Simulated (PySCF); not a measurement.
Compound: Ni(AsH3)3(CO), CH9As3NiO (singlet state).
Structure used (PBE0-D3(BJ)/def2-SVP), in Å, numbered top down from 1:
```
atom  x, y, z in Å
Ni1   -0.238   -0.410   -0.206
As2   -0.194   -0.513    2.051
H3     0.478   -1.673    2.772
H4    -1.482   -0.608    2.856
H5     0.422    0.547    2.960
As6    1.908   -0.258   -0.897
H7     2.888    0.849   -0.523
H8     2.247   -0.204   -2.380
H9     2.893   -1.378   -0.595
As10  -1.294    1.513   -0.748
H11   -2.749    1.735   -0.362
H12   -1.503    1.893   -2.206
H13   -0.858    2.915   -0.334
C14   -1.021   -1.788   -0.927
O15   -1.529   -2.696   -1.417
```

Method: TDDFT B3LYP/def2-SVPD, vertical, gas phase, core orbitals frozen in the response (PySCF 2.14.0, density-fitted response routines). Relativistic effects, spin–orbit coupling among them, are left out although an element past zinc is present.

Frontier orbitals with the atoms that hold most of them (Löwdin shares over 4%, at most four atoms):

```json
{"orbital": "LUMO+2", "ε (eV)": "-0.53", "atoms": "As2 14%, As6 14%, As10 14%, Ni1 13%"}
{"orbital": "LUMO+1", "ε (eV)": "-0.64", "atoms": "Ni1 18%, C14 15%, O15 12%, As6 9%"}
{"orbital": "LUMO", "ε (eV)": "-0.64", "atoms": "Ni1 18%, C14 15%, O15 12%, As10 9%"}
{"orbital": "HOMO", "ε (eV)": "-5.76", "atoms": "Ni1 67%, C14 6%, As6 6%, As10 6%"}
{"orbital": "HOMO-1", "ε (eV)": "-5.84", "atoms": "Ni1 63%, As2 8%, C14 6%, As10 5%"}
{"orbital": "HOMO-2", "ε (eV)": "-5.85", "atoms": "Ni1 64%, As6 6%, As10 6%, C14 6%"}
{"orbital": "HOMO-3", "ε (eV)": "-6.82", "atoms": "Ni1 84%"}
```

Within 0.005 eV of a neighbour in this list lie LUMO/LUMO+1.

Question: The HOMO–LUMO gap is 5.12 eV. Where does the response calculation put the lowest singlet, and from which orbitals?

Answer: S1 is at 3.78 eV (f = 0.0004), 1.34 eV below the gap, made of HOMO-1→LUMO/LUMO+1 (≥38%), HOMO-2→LUMO/LUMO+1 (≥26%). Its leading pair isn't HOMO and LUMO; the energies of that pair differ by 5.21 eV. 

Next come S2 at 3.86 eV (f 0.014), HOMO→LUMO/LUMO+1 (≥82%); S3 at 3.86 eV (f 0.017), HOMO→LUMO/LUMO+1 (≥83%); S4 at 4.06 eV (f 0.031), HOMO-2→LUMO/LUMO+1 (≥40%), HOMO-1→LUMO/LUMO+1 (≥28%); S5 at 4.06 eV (f 0.032), HOMO-2→LUMO/LUMO+1 (≥42%), HOMO-1→LUMO/LUMO+1 (≥28%).

Orbitals of the list HOMO-3 to LUMO+2 that lie within 0.01 eV of each other are written together with a slash and their weights summed (≥ marks a lower bound); for degenerate orbitals outside that list single weights are arbitrary.

Löwdin shares depend on the basis, the more so with diffuse functions.

On Arm Neoverse V1, one thread, shared host, this took 2.5 min of wall time (with the writing of density and orbital grids) and 1.4 GiB of memory at its peak.
